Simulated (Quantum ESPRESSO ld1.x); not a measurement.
Values are calculated unless marked as measured or tabulated.
Question: These are the eigenvalues of the occupied orbitals of an atom or ion with whole-number occupations (eV). Code: ld1.x of Quantum ESPRESSO 7.5. Model: Dirac Kohn-Sham, HCTH/120, spin-unpolarised, spherical densities, point nucleus.

orbital  eigenvalue
1s1/2       -137512
2s1/2      -28015.5
2p1/2      -27131.3
2p3/2      -21858.0
3s1/2      -8728.31
3p1/2      -8332.66
3p3/2      -7082.47
3d3/2      -6483.56
3d5/2      -6238.98
4s1/2      -3641.78
4p1/2      -3462.16
4p3/2      -3082.00
4d3/2      -2808.28
4d5/2      -2735.55
4f5/2      -2396.25
5f5/2      -1402.40

Which element is it, and in what charge state? The configuration may be excited. Open shells, if any, fill j = l - 1/2 first.

Answer: Z = 98, californium, charge +46: Cf46+ in [Kr] 4d10 4f4 5f2. The list shows which subshells hold electrons but not how many an open one holds; the 1s level, -5053.5 hartree, gives Z - s = 100.5 by -(Z - s)^2/2, which with screening and relativity narrows Z to a few neighbours, and the depths of the outer levels then fix element, charge and occupations together.

Run time: the calculation behind this took 0.8 s (wall time) on one thread of Intel Xeon at 2.6 GHz. The host was shared, so the time is rough.
